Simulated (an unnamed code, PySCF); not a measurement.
This unnamed-code input computes a CCSD(T)/cc-pVDZ energy:

Unnamed-code input:
```yaml
crystal:
  periodic: [false, false, false]
  atoms:
    - {symbol: F, position_ang: [-0.36358281, -1.27304471, 1.29021730]}
    - {symbol: H, position_ang: [-0.45913799, -2.18809968, 1.45584690]}
    - {symbol: C, position_ang: [0.83305584, 1.17748341, -0.69623475]}
    - {symbol: O, position_ang: [-0.36305827, 0.27079129, -0.74542317]}
    - {symbol: H, position_ang: [0.79829879, 1.75265651, -1.61475862]}
    - {symbol: H, position_ang: [1.68759742, 0.51057827, -0.67713904]}
    - {symbol: H, position_ang: [0.76397483, 1.79517634, 0.19388641]}
    - {symbol: H, position_ang: [-1.20857141, 0.74438533, -0.83829743]}
    - {symbol: H, position_ang: [-0.40378527, -0.38852515, 0.00930006]}
basis:
  gaussian:
    orbitals: cc-pVDZ
total_charge: 1
magnetization: {spin_polarized: false}
correlation: {method: ccsd_t, electrons: outside_noble_gas}
```

Q: Write an input for the same energy in PySCF and say what it gives.

A: 
```python
from pyscf import gto, scf, mp, cc as ccmod

mol = gto.M(
    atom='''
    F    -0.36358281   -1.27304471    1.29021730
    H    -0.45913799   -2.18809968    1.45584690
    C     0.83305584    1.17748341   -0.69623475
    O    -0.36305827    0.27079129   -0.74542317
    H     0.79829879    1.75265651   -1.61475862
    H     1.68759742    0.51057827   -0.67713904
    H     0.76397483    1.79517634    0.19388641
    H    -1.20857141    0.74438533   -0.83829743
    H    -0.40378527   -0.38852515    0.00930006
    ''',
    basis='cc-pvdz',
    charge=1,
    spin=0,
    verbose=4,
)

mf = scf.RHF(mol)
mf.conv_tol = 1e-10
mf.max_cycle = 100
mf.kernel()
mp2 = mp.MP2(mf, frozen=3).run()
cc = ccmod.CCSD(mf, frozen=3)
cc.max_cycle = 100
cc.kernel()
et = cc.ccsd_t()
print(f'E(CCSD(T)) = {cc.e_tot + et:.9f}')
```
It gives -215.98709 Eh, and the unnamed code -215.98709 Eh, a difference of 0.00 mEh.

It need not be the lowest isomer of its formula.
